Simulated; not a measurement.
Input (CCSD(T)/def2-SVPD):

Input:
```yaml
crystal:
  periodic: [false, false, false]
  atoms:
    - {symbol: Cs, position_ang: [-0.00000000, -0.00000000, -0.98648077]}
    - {symbol: Cl, position_ang: [0.00000000, 0.00000000, 3.19155545]}
basis:
  gaussian:
    orbitals: def2-SVPD
total_charge: 1
magnetization: {spin_polarized: true, initial_magnetization: 1}
correlation: {method: ccsd_t, electrons: outside_noble_gas}
output: {forces: true}
```

Output:

```
Functional definition: HF
integrals: 0.03 GiB planned
495 factors; integrals over basis functions are off by at most 6.0e-4 eV
mean field: 0.11 GiB planned
mean field evaluation 1: about -13034.8529 eV, gradient 1.3e1 eV
mean field evaluation 2: about -13034.8838 eV, gradient 1.3e1 eV
mean field evaluation 4: about -13035.7818 eV, gradient 6.2e-1 eV
mean field evaluation 8: about -13035.7944 eV, gradient 4.4e-3 eV
mean field evaluation 16: about -13035.7908 eV, gradient 6.4e-1 eV
mean field evaluation 32: about -13035.6452 eV, gradient 5.2e-6 eV
mean field evaluation 64: about -13035.7942 eV, gradient 1.4e-1 eV
mean field evaluation 96: about -13035.6156 eV, gradient 4.0e0 eV
mean field evaluation 128: about -13035.7944 eV, gradient 2.3e-3 eV
mean field -13035.79439127 eV, -479.0566079005 hartree, gradient 4.1e-6 eV, S^2 0.757039; 9 other end points of the search recorded, 0 dependent functions left out
determinant -13035.79439127 eV, -479.0566079005 hartree, with singles and doubles -13039.52502742 eV, -479.1937062500 hartree
determinant -13035.64518213 eV, -479.0511245657 hartree, with singles and doubles -13039.38047583 eV, -479.1883940771 hartree
determinant -13035.79439127 eV, -479.0566079005 hartree, with singles and doubles -13039.53217585 eV, -479.1939689502 hartree
determinant -13035.64518213 eV, -479.0511245657 hartree, with singles and doubles -13039.38782379 eV, -479.1886641099 hartree
9 core orbitals not correlated, not the lowest: weight in the atoms' cores, before any rotation towards them, 0.999 or more for the frozen orbitals, at most 0.000 for the correlated occupied ones
reference -13035.79439127 eV, -479.0566079005 hartree; 4, 3 occupied and 41, 42 virtual orbitals, 495 factors
densities: 0.15 GiB planned
second order -3.25542926 eV of doubles, -0.00000000 eV of singles
coupled cluster: 0.12 GiB planned
cycle   1  -3.73778421 eV  change    3.6e-7 eV  update   2.8e-6
cycle   2  -3.73778422 eV  change   -7.5e-9 eV  update   1.6e-6
cycle   3  -3.73778420 eV  change    1.7e-8 eV  update   9.1e-7
cycle   4  -3.73778425 eV  change   -4.6e-8 eV  update   1.9e-7
cycle   5  -3.73778426 eV  change   -1.5e-8 eV  update   8.4e-8
cycle   6  -3.73778428 eV  change   -1.8e-8 eV  update   2.6e-8
perturbative correction -0.05688093 eV, -0.0020903354 hartree
the calculation of the forces begins
Total energy: -13039.58905648 eV, -479.1960592748 hartree
Atom 0 at    -0.000000    -0.000000    -0.986481 Å, force    -0.000000    -0.000000     0.037819 eV/Å
Atom 1 at     0.000000     0.000000     3.191555 Å, force    -0.000000     0.000000    -0.037819 eV/Å
Dipole moment:    -0.000000     0.000000    -0.840473 e Å
```
